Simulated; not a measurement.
A set of 12 reactions (ligand exchange), with CCSD(T)/CBS values in kJ/mol:

```
                                                                                reaction      ΔE
      `[SiH3]C[SiH]1CO1` + `[OH][Sc]([F])[Cl]` → `[F][Sc]([Cl])[O][SiH3]` + `C[SiH]1CO1`  -107.1
                    `C[CH]([AlH2])[SiH2]F` + `C#CNC` → `C#CN(C)[SiH2]F` + `C[CH2][AlH2]`   -39.1
`[OH][GeH2][NH][SiH](O)O` + `O[Si](F)(F)F` → `O[SiH](O)O[Si](F)(F)F` + `[NH2][GeH2][OH]`   -37.8
                                                         `BCBS` + `OCO` → `BOCO` + `CBS`  -123.3
                                 `N[SiH2][SiH2][SeH]` + PH₃ → `P[SeH]` + `N[SiH2][SiH3]`    52.5
          `[SiH3][CH]1[AlH][SiH2]1` + `CC(C)=N` → `CC(C)=N[SiH3]` + `[CH2]1[AlH][SiH2]1`    29.1
                                                       `OB(O)BS` + `BS` → `BSBS` + `OBO`   -71.1
                                           `C[SiH2]B(N)F` + `OCO` → `C[SiH2]OCO` + `NBF`  -116.0
                  `[NH]=[Ta]([NH2])([OH])[F]` + NH₃ → `[NH]=[Ta]([NH2])([NH2])[F]` + H₂O    48.9
                               `OBS[SiH3]` + `OC(F)[SiH3]` → `FC([SiH3])O[SiH3]` + `OBS`   -30.8
            `[CH3][GeH]([SiH3])[Cl]` + `C=C(N)Br` → `C=C(Br)N[SiH3]` + `[CH3][GeH2][Cl]`   -33.5
     `[SiH3][SiH2][SiH2][SiH3]` + `OCS[SiH3]` → `[SiH3]OCS[SiH3]` + `[SiH3][SiH2][SiH3]`   -73.1
```

Program: an electronic-structure code. Geometries: PBE0-D4/def2-TZVP. ΔE: electronic, gas phase. CCSD(T)/CBS is the MP2 limit (def2-TZVPP, def2-QZVPP) plus CCSD(T) − MP2 in def2-TZVPP, frozen cores. This one scheme is used for every species. Functionals use def2-TZVPP. B3LYP here is the variant with VWN-RPA as its local correlation; programs differ in this. def2 core potentials past Kr. For Br, Ge, Sc, Se, Ta outer-core shells are correlated without core-valence functions, which leaves a few kJ/mol of doubt a bond. Scalar relativity is left out up to krypton. One conformer a species, not always the lowest. Close contacts that the SMILES don't draw, and that count in the energies: F···Al 2.07 Å in `C[CH]([AlH2])[SiH2]F`; H···Al 1.90 Å in `[SiH3][CH]1[AlH][SiH2]1`.

Q: Give the mean, mean absolute and largest difference (level minus CCSD(T)/CBS, kJ/mol) for: r2SCAN-D4, PBE0-D4, B3LYP-D4, ωB97X-V, ωB97M-V, B2PLYP, HF/def2-TZVPP, MP2/def2-TZVPP, SCS-MP2/def2-TZVPP, CCSD/def2-TZVPP, HF/def2-QZVPP, HF/CBS(def2), MP2/CBS(def2), CCSD/CBS(def2). (An estimate is asked.)

A: Computed: 
| level | mean | mean absolute | largest |
| --- | --- | --- | --- |
| r2SCAN-D4 | 3.4 | 3.9 | 8.3 |
| PBE0-D4 | 7.5 | 7.9 | 18.4 |
| B3LYP-D4 | -2.1 | 4.0 | -14.8 |
| ωB97X-V | 1.0 | 3.0 | 8.3 |
| ωB97M-V | 0.7 | 3.0 | 6.4 |
| B2PLYP | -3.9 | 5.1 | -12.0 |
| HF/def2-TZVPP | -15.7 | 17.7 | -33.2 |
| MP2/def2-TZVPP | -2.3 | 3.8 | -8.5 |
| SCS-MP2/def2-TZVPP | -5.4 | 6.0 | -14.1 |
| CCSD/def2-TZVPP | -2.3 | 3.3 | -6.8 |
| HF/def2-QZVPP | -16.9 | 18.9 | -33.3 |
| HF/CBS(def2) | -17.1 | 19.0 | -33.3 |
| MP2/CBS(def2) | -2.1 | 3.6 | -11.1 |
| CCSD/CBS(def2) | -2.1 | 2.4 | -4.7 |

The largest T1 diagnostic in the set is 0.018, for `[NH]=[Ta]([NH2])([OH])[F]` (customary mark 0.02).

CCSD(T)/CBS is a level of theory with its own doubt, and the functionals carry their triple-zeta basis error, so these figures describe this set and don't rank the functionals.

Wall times of runs on species here (3 to 14 atoms): PBE0-D4/def2-TZVPP single point (47 runs), 0.2 to 12 s each on 2 to 4 threads, plus one NVIDIA H100 GPU for 2 of the runs; r2SCAN-D4/def2-TZVPP single point (47 runs), 0.45 to 15 s each on 2 to 4 threads, plus one NVIDIA H100 GPU for 2 of the runs; wB97X-V/def2-TZVPP single point (47 runs), 0.5 to 25 s each on 2 to 4 threads, plus one NVIDIA H100 GPU for 2 of the runs; CCSD(T)/def2-QZVPP single point (8 runs), 1.4 s to 2.8 min each on 2 threads, plus one NVIDIA H100 GPU for 3 of the runs; PBE0-D4/def2-TZVP relaxation (47 runs), 0.8 s to 5.3 min each on 2 to 4 threads, plus one NVIDIA H100 GPU for 3 of the runs; PBE0-D4/def2-TZVP vibrational analysis (36 runs), 0.8 s to 5.5 min each on 2 to 4 threads, plus one NVIDIA H100 GPU for 2 of the runs. They ran on various AMD EPYC, Arm Neoverse and Intel Xeon processors (where recorded). Some hosts and some GPUs were shared with other jobs. The program was a development build.
